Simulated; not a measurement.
All-electron atom: the francium ion Fr62+ in [Ar] 3d7. Method: scalar-relativistic Kohn-Sham, PBE, spin-polarised, spherical densities, finite nucleus; open shells are filled with parallel spins first (spin-orbit coupling, left out, can overturn this in heavy ions); Fermi nuclear charge, rms radius 5.6951 fm; computed with a radial shooting solver on a logarithmic mesh with Libxc functionals.

Radial electron density D(r) = 4 pi r^2 rho(r):

| r (bohr) | D(r) (e/bohr) | spin D(r) |
|---|---|---|
| 0.001373 | 25.16 | -0.000725 |
| 0.001703 | 33.15 | -0.000946 |
| 0.002114 | 43.06 | -0.00121 |
| 0.002624 | 54.95 | -0.00153 |
| 0.003256 | 68.62 | -0.00187 |
| 0.004042 | 83.42 | -0.00220 |
| 0.005016 | 98.16 | -0.00247 |
| 0.006176 | 110.6 | -0.00253 |
| 0.007665 | 119.7 | -0.00209 |
| 0.009513 | 122.9 | -0.000254 |
| 0.01181 | 120.0 | 0.00554 |
| 0.01465 | 113.0 | 0.0228 |
| 0.01819 | 107.6 | 0.0719 |
| 0.02257 | 110.4 | 0.206 |
| 0.02801 | 125.1 | 0.546 |
| 0.03477 | 146.4 | 1.34 |
| 0.04315 | 159.8 | 3.02 |
| 0.05355 | 152.1 | 6.14 |
| 0.06646 | 126.5 | 11.0 |
| 0.08249 | 105.8 | 17.1 |
| 0.1024 | 107.9 | 22.0 |
| 0.1271 | 118.4 | 22.8 |
| 0.1577 | 105.3 | 18.0 |
| 0.1957 | 64.55 | 10.2 |
| 0.2429 | 24.86 | 3.82 |
| 0.3015 | 5.504 | 0.867 |
| 0.3741 | 0.6250 | 0.105 |
| 0.4643 | 0.03147 | 0.00587 |

D(r) has 3 maxima, at r = 0.00951, 0.0449, 0.130 bohr, and minima at 0.0192, 0.0894 bohr, inside which lie 1.88, 11.09 electrons.

Timing: the calculation behind this needed 0.14 s of wall time on one thread (processor not recorded).
